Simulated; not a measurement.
Final energies of [iodine monochloride]+ in kcal/mol relative to the state "doublet", each level at its own relaxed geometry (unnamed code in def2-TZVP with def2 ECPs; the program runs unrestricted). These are local relaxations, not a global search.

The multiplicity alone is fixed; the levels may sit in different spatial states of the open shells.

The structure taken as zero, at PBE0/def2-TZVP with def2 ECPs:

```xyz
2

Cl     1.1124    -0.0081     0.0021
I     -1.1124     0.0081    -0.0021
```
Charge +1, spin multiplicity 2.

```
state             ends at PBE0 as   PBE  r2SCAN  B3LYP (VWN5)  PBE0
-------  ------------------------  ----  ------  ------------  ----
doublet  bonds of the start (C∞v)   0.0     0.0           0.0   0.0
quartet  bonds of the start (C∞v)  33.2    33.4          36.1     ?
```

### Question
Estimate the withheld PBE0 energies.

### Answer

- quartet, PBE0: 39.2

Spin–orbit coupling is left out, which matters for heavy atoms.
